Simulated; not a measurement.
Results of a calculation; reference values are marked as such.
All-electron atom: the sulfur ion S9+ in [He] 2s2 2p3 (the NIST ground configuration). Code: a radial shooting solver on a logarithmic mesh with Libxc functionals. Model: scalar-relativistic Kohn-Sham, B86b exchange with PBE correlation, spin-unpolarised, spherical densities, finite nucleus; Fermi nuclear charge, rms radius 3.2611 fm.

Local quantities along the radius. ELF = 1/(1 + alpha^2) is the electron localisation function; alpha = (tau - tau_W)/tau_unif compares the Pauli kinetic energy density with that of the uniform gas; 4 pi r^2 rho is in e/bohr; r v_xc is r times the local exchange-correlation potential (hartree bohr); s = |grad rho|/(2 (3 pi^2)^(1/3) rho^(4/3)) is the reduced gradient. tau is taken from the large components.

r (bohr)    ELF     alpha  4 pi r^2 rho    r v_xc       s
0.006853  1.000  0.007121         1.324   -0.1268  0.4206
0.008573  1.000  0.007641         1.955   -0.1471  0.4237
0.01073   1.000  0.008370         2.847   -0.1714  0.4297
0.01342   1.000  0.009407         4.076   -0.2002  0.4390
0.01679   1.000   0.01091         5.709   -0.2337  0.4525
0.021     1.000   0.01317         7.785   -0.2721  0.4709
0.02628   1.000   0.01670         10.26   -0.3147  0.4959
0.03287   0.999   0.02253         12.98   -0.3603  0.5295
0.04113   0.999   0.03288         15.57   -0.4067  0.5749
0.05145   0.997   0.05282         17.53   -0.4500  0.6364
0.06437   0.991   0.09539         18.24   -0.4854  0.7190
0.08053   0.963    0.1968         17.31   -0.5072  0.8265
0.1007    0.825    0.4608         14.87   -0.5129  0.9478
0.126     0.443     1.121         11.83   -0.5080   1.015
0.1577    0.180     2.136         9.606   -0.4944  0.8632
0.1973    0.182     2.122         9.280   -0.4935  0.5119
0.2468    0.425     1.162         10.65   -0.6153  0.3459
0.3088    0.730    0.6079         12.04   -0.7253  0.4229
0.3863    0.850    0.4209         11.53   -0.7677  0.6168
0.4833    0.865    0.3944         8.621   -0.7310  0.9185
0.6046    0.809    0.4863         4.758   -0.6228   1.431
0.7564    0.612    0.7967         1.823   -0.5108   2.432
0.9464    0.234     1.808        0.4482   -0.4248   4.701
1.184     0.026     6.069       0.06367   -0.2991   10.78
1.481     0.001     32.76      0.004581   -0.1676   30.75
1.853     0.000     314.9     0.0001423  -0.07728   115.2

On this mesh the ELF has minima near r = 0.18 bohr, which separate the shells, and maxima near 0.43 (0.87).

Time and hardware: the calculation behind this took 0.07 s of wall time on one thread of Arm Neoverse N1. The host was shared, so the time is rough.
